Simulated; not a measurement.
Correlation energies from several functionals, in hartree. Species: Bi4+ [Xe] 4f14 5d10 6s1; Rg [Rn] 5f14 6d10 7s1. Method: non-relativistic Kohn-Sham, r2SCAN, spin-polarised, spherical densities, point nucleus; meta-GGA in the generalised Kohn-Sham scheme; computed with a radial shooting solver on a logarithmic mesh with Libxc functionals. Every spin shell is full or empty, so the densities are truly spherical. Functionals are evaluated on that one density, not self-consistently.

| functional | Bi4+ | Rg |
|---|---|---|
| PW92 | -8.4693 | -12.087 |
| VWN5 | -8.5038 | -12.133 |
| PZ | -8.4764 | -12.104 |
| Wigner | -4.2915 | -6.0202 |
| Chachiyo | -8.3802 | -11.968 |
| PBE | -4.9834 | -7.3524 |
| PBEsol | -5.5695 | -8.1644 |
| LYP | -4.3756 | -6.1978 |
| P86 | -5.5911 | -8.2142 |
| OP (B88) | -4.3043 | -6.1179 |
| revTPSS | -5.0169 | -7.3960 |
| SCAN | -4.9907 | -7.3974 |
| r2SCAN | -5.0049 | -7.3959 |
| B95 | -6.2132 | -9.1883 |
| Tao-Mo | -4.8755 | -7.2239 |

Cost: of two timed runs behind this, the shorter took 0.25 s of wall time and the longer 0.37 s, on one thread (processor not recorded).
